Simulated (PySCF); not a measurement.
Al2O, neutral, multiplicity 1. Atoms are numbered in the order given.

```xyz
3

Al     0.0000     0.0000     1.7067
O      0.0000     0.0000     0.0000
Al     0.0000     0.0000    -1.7067
```
Charge 0, spin multiplicity 1.

Coordinates come from a r2SCAN-D4/def2-TZVP optimisation.

Level of theory: PBE/def2-TZVPD in PySCF.

Mulliken values depend strongly on the basis, most of all with diffuse functions as here. Atomic charges (e):

```tsv
atom	meta-Löwdin	Mulliken	IAO
Al1	0.39	-0.30	0.42
O2	-0.78	0.60	-0.84
Al3	0.39	-0.30	0.42
```
